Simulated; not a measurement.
## Molecular dynamics of BFH₄O₂S

Input:

```yaml
crystal:
  periodic: [false, false, false]
  atoms:
    - { symbol: B, position_ang: [-0.268, -0.0358, 0.3331] }
    - { symbol: F, position_ang: [0.0576, 1.5252, -0.2191] }
    - { symbol: O, position_ang: [-1.5901, -0.2214, 0.4046] }
    - { symbol: O, position_ang: [0.6024, -0.3036, 1.3232] }
    - { symbol: H, position_ang: [0.6055, 1.0459, -1.1777] }
    - { symbol: S, position_ang: [0.6719, -0.7021, -1.5511] }
    - { symbol: H, position_ang: [-2.1505, 0.077, -0.3069] }
    - { symbol: H, position_ang: [0.217, -0.5235, 2.1699] }
    - { symbol: H, position_ang: [1.8542, -0.8617, -0.9759] }
magnetization:
  spin_polarized: true
basis:
  gaussian: { orbitals: STO-3G }
hamiltonian:
  xc: r2scan
  dispersion: d4
md:
  timestep: 0.5
  n_steps: 136
  ensemble: nve
  temperature: 100.0
  initial_velocities: maxwell_boltzmann
  seed: 899649
```

Run as:

```bash
$ dft run input.yaml --threads 1 --pin off --max-ram 2048MiB --backend cpu --events-out ev --progress --plain --runs-dir out
```

It starts from a rough guess of a transition structure, not a stationary point.

Output, in part (step lines, the closing report, with atoms numbered from 0):

```
md step     0: t =     0.00 fs  T =   100.0 K  F+E_penalty+E_count = -18161.50648922 eV  E_kin = 0.090482 eV  conserved = -18161.41600722 eV  (25 SCF iters)
md step     1: t =     0.50 fs  T =   143.1 K  F+E_penalty+E_count = -18161.54618743 eV  E_kin = 0.129521 eV  conserved = -18161.41666651 eV  (23 SCF iters)
md step     2: t =     1.00 fs  T =   236.3 K  F+E_penalty+E_count = -18161.63261431 eV  E_kin = 0.213770 eV  conserved = -18161.41884475 eV  (29 SCF iters)
md step     3: t =     1.50 fs  T =   344.2 K  F+E_penalty+E_count = -18161.73243364 eV  E_kin = 0.311456 eV  conserved = -18161.42097721 eV  (28 SCF iters)
md step     4: t =     2.00 fs  T =   431.0 K  F+E_penalty+E_count = -18161.81191813 eV  E_kin = 0.390022 eV  conserved = -18161.42189634 eV  (28 SCF iters)
md step     5: t =     2.50 fs  T =   479.1 K  F+E_penalty+E_count = -18161.85501119 eV  E_kin = 0.433501 eV  conserved = -18161.42151021 eV  (28 SCF iters)
md step     6: t =     3.00 fs  T =   492.3 K  F+E_penalty+E_count = -18161.86586180 eV  E_kin = 0.445458 eV  conserved = -18161.42040351 eV  (28 SCF iters)
md step     7: t =     3.50 fs  T =   487.8 K  F+E_penalty+E_count = -18161.86061050 eV  E_kin = 0.441381 eV  conserved = -18161.41922938 eV  (28 SCF iters)
[... lines left out ...]
Total energy: -18162.63846105 eV, -667.4646523651 hartree
Atom 0 at    -0.409541     0.453894     0.706222 Å, force    -0.319736    -0.789178    -1.654210 eV/Å
Atom 1 at    -0.070414     1.549494     0.064544 Å, force     0.058393     1.575203    -0.245168 eV/Å
Atom 2 at    -1.599750    -0.208529     0.429722 Å, force    -1.545017     1.399407    -0.783983 eV/Å
Atom 3 at     0.567161    -0.205144     1.359616 Å, force     0.836122    -2.013531     2.305459 eV/Å
Atom 4 at     0.912881     0.428468    -2.380200 Å, force    -0.207875    -2.425182     0.992398 eV/Å
Atom 5 at     0.804248    -0.916022    -1.819623 Å, force    -0.345426     2.358180    -1.408908 eV/Å
Atom 6 at    -2.071124     0.475839    -0.216287 Å, force     0.316492    -1.250288     0.938175 eV/Å
Atom 7 at     0.133046    -1.077017     1.730569 Å, force     0.622480     1.090400    -0.472850 eV/Å
Atom 8 at     1.985155    -0.762138    -1.208317 Å, force     0.584567     0.054989     0.329087 eV/Å
Dipole moment:    -0.067179     0.087644    -0.027643 e Å
```

The steps, from the saved trajectory:

| time (fs) | T (K) | potential energy less start (eV) | conserved less start (meV/atom) |
| --- | --- | --- | --- |
| 0 | 100 | 0.000 | 0.00 |
| 2 | 431 | -0.305 | -0.65 |
| 4 | 485 | -0.351 | -0.27 |
| 6 | 628 | -0.482 | -0.49 |
| 8 | 571 | -0.429 | -0.33 |
| 10 | 578 | -0.436 | -0.42 |
| 12 | 601 | -0.457 | -0.41 |
| 14 | 542 | -0.403 | -0.33 |
| 16 | 509 | -0.375 | -0.55 |
| 18 | 366 | -0.241 | -0.06 |
| 20 | 654 | -0.508 | -0.69 |
| 22 | 533 | -0.395 | -0.28 |
| 24 | 576 | -0.435 | -0.44 |
| 26 | 546 | -0.407 | -0.40 |
| 28 | 505 | -0.371 | -0.52 |
| 30 | 367 | -0.244 | -0.27 |
| 32 | 439 | -0.308 | -0.22 |
| 34 | 789 | -0.629 | -0.59 |
| 36 | 910 | -0.737 | -0.39 |
| 38 | 927 | -0.752 | -0.47 |
| 40 | 845 | -0.676 | -0.22 |
| 42 | 1044 | -0.860 | -0.69 |
| 44 | 802 | -0.636 | -0.09 |
| 46 | 979 | -0.801 | -0.55 |
| 48 | 1068 | -0.880 | -0.44 |
| 50 | 1036 | -0.850 | -0.30 |
| 52 | 1215 | -1.014 | -0.56 |
| 54 | 1347 | -1.131 | -0.40 |
| 56 | 1424 | -1.202 | -0.49 |
| 58 | 1396 | -1.175 | -0.25 |
| 60 | 1539 | -1.309 | -0.82 |
| 62 | 1165 | -0.963 | 0.08 |
| 64 | 1433 | -1.214 | -0.80 |
| 66 | 1327 | -1.113 | -0.28 |
| 68 | 1346 | -1.132 | -0.46 |

All steps were run. The conserved energy stayed within 0.83 meV per atom of its start (net change -0.46 meV per atom), so the integration is sound. The kinetic energy rose, since the run started high on the potential surface and went downhill. It ends in pieces (BFH2O2 + H2S), so much of that is their flight and rotation, not heat. A run of 0.068 ps of so small a system gives no equilibrium averages. The orbitals were unrestricted but ended closed-shell. Limits of this set-up: minimal basis.

The planned step would form B1–S6, F2–H5 and break B1–F2, H5–S6. These pairs go: B1–S6 2.21 → 3.12 Å, F2–H5 1.20 → 2.86 Å, B1–F2 1.69 → 1.31 Å, H5–S6 1.79 → 1.46 Å. In the last frame they stand as before the step (other bonds may differ from the relaxed reactants and products). It ends as BFH2O2 + H2S. Pairs count as bonded within 1.25 times the sum of covalent radii (0.12 Å more for H–H).

Last frame:

```xyz
9
Properties=species:S:1:pos:R:3
B -0.409 0.454 0.706
F -0.070 1.550 0.065
O -1.600 -0.208 0.430
O 0.567 -0.205 1.360
H 0.913 0.428 -2.380
S 0.804 -0.916 -1.820
H -2.071 0.476 -0.216
H 0.133 -1.077 1.731
H 1.985 -0.762 -1.208
```

The run took 12 min on 1 thread of Intel(R) Xeon(R) Platinum 8259CL CPU @ 2.50GHz (Skylake/Cascade Lake), with other jobs on the host, peak memory 0.18 GiB.
